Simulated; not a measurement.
Results of a calculation; reference values are marked as such.
Tb LVII, configuration [He] 2s1 2p5 3d1 (not the ground configuration). Code: a radial shooting solver on a logarithmic mesh with Libxc functionals. Model: scalar-relativistic Kohn-Sham, PBEsol, spin-polarised, spherical densities, finite nucleus; open shells are filled with parallel spins first (spin-orbit coupling, left out, can overturn this in heavy ions); Fermi nuclear charge, rms radius 5.06 fm.

Unscreened Slater integrals over Kohn-Sham orbitals (cm^-1). They are taken over the spin-up orbitals. Empty in this configuration: 3s.

F0(3d,3d): 1116800
F2(3d,3d): 584150
F4(3d,3d): 379630
F0(3d,2p): 1396500
F2(3d,2p): 452150
G1(3d,2p): 439570
G3(3d,2p): 254520
F0(3d,2s): 1377200
G2(3d,2s): 402890
F0(3d,1s): 1450200
G2(3d,1s): 10657
F0(3d,3s): 1000200
G2(3d,3s): 369030
F0(2p,2p): 2551200
F2(2p,2p): 1213400
F0(2p,2s): 2351000
G1(2p,2s): 1334000
F0(2p,1s): 3462800
G1(2p,1s): 674960
F0(2p,3s): 1220000
G1(2p,3s): 130690
F0(2s,2s): 2225800
F0(2s,1s): 3143500
G0(2s,1s): 323210
F0(2s,3s): 1194100
G0(2s,3s): 104970
F0(1s,1s): 9680800
F0(1s,3s): 1412200
G0(1s,3s): 77961
F0(3s,3s): 933870

Derived for the open shells (J is the average intra-shell exchange parameter used in DFT+U). 2p: J = F2/5 = 242700 cm^-1. 3d: Racah B = F2/49 - 5 F4/441 = 7617 cm^-1, C = 35 F4/441 = 30130 cm^-1, C/B = 3.96, F4/F2 = 0.650, J = (F2 + F4)/14 = 68840 cm^-1.

The run behind this took 0.14 s of wall time on one thread (processor not recorded).
